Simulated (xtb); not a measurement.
Someone meant to run GFN2-xTB run with xtb 6.7.1 on BiBr2, charge +1, singlet, at a GFN2-xTB geometry (such geometries of metal compounds can be far from the true shape), atoms displaced at random by about 0.06 Å a coordinate.

xtb was given this input:
```
$ xtb mol.xyz --gfn 2 --chrg 1 --uhf 0 --opt --cycles 2 --json

# file mol.xyz
3

Bi     0.69448928     0.37354879     0.26178886
Br    -1.09181803     0.90634341    -1.50231371
Br    -0.49409270    -1.72011349     1.00004788
```

The log (banner, timings and long lists left out):

```
                  HL-Gap            0.0556560 Eh            1.5145 eV
             Fermi-level           -0.6078805 Eh          -16.5413 eV

     #   Z          covCN         q      C6AA      α(0)
     1  83 Bi       1.690     0.983   462.953    42.369
     2  35 Br       0.857     0.007   184.608    21.907
     3  35 Br       0.858     0.009   184.555    21.903

 Mol. C6AA /au·bohr⁶  :       2354.301357
 Mol. C8AA /au·bohr⁸  :     218247.873309
 Mol. α(0) /au        :         86.178467

Wiberg/Mayer (AO) data.
largest (>0.10) Wiberg bond orders for each atom

 ---------------------------------------------------------------------------
     #   Z sym  total        # sym  WBO       # sym  WBO       # sym  WBO
 ---------------------------------------------------------------------------
     1  83 Bi   2.567 --     3 Br   1.285     2 Br   1.283
     2  35 Br   1.440 --     1 Bi   1.283     3 Br   0.157
     3  35 Br   1.442 --     1 Bi   1.285     2 Br   0.157
 ---------------------------------------------------------------------------

Topologies differ in total number of bonds
Writing topology from bond orders to xtbtopo.mol

molecular dipole:
                 x           y           z       tot (Debye)
 q only:        1.229       0.679       0.453
   full:        2.491       1.369       0.866       7.552
molecular quadrupole (traceless):
                xx          xy          yy          xz          yz          zz
 q only:        1.175       1.334      -0.354       0.909       0.344      -0.820
  q+dip:        3.924       1.627      -2.288      -1.032       6.162      -1.636
   full:        3.560       1.243      -2.172      -1.297       6.082      -1.388

optimized geometry written to: xtbopt.xyz

           -------------------------------------------------
          | TOTAL ENERGY              -10.154814984592 Eh   |
          | GRADIENT NORM               0.001387283236 Eh/α |
          | HOMO-LUMO GAP               1.514476673193 eV   |
           -------------------------------------------------

normal termination of xtb
```

Q: Find the mistake and give the fix.

A: --cycles 2 stops the optimiser early. The run doesn't converge: `*** FAILED TO CONVERGE GEOMETRY OPTIMIZATION IN 2 ITERATIONS ***`. Mend: leave the default.
```diff
-$ xtb mol.xyz --gfn 2 --chrg 1 --uhf 0 --opt --cycles 2 --json
+$ xtb mol.xyz --gfn 2 --chrg 1 --uhf 0 --opt --json
```
The mended run converges to -10.15483 Eh.
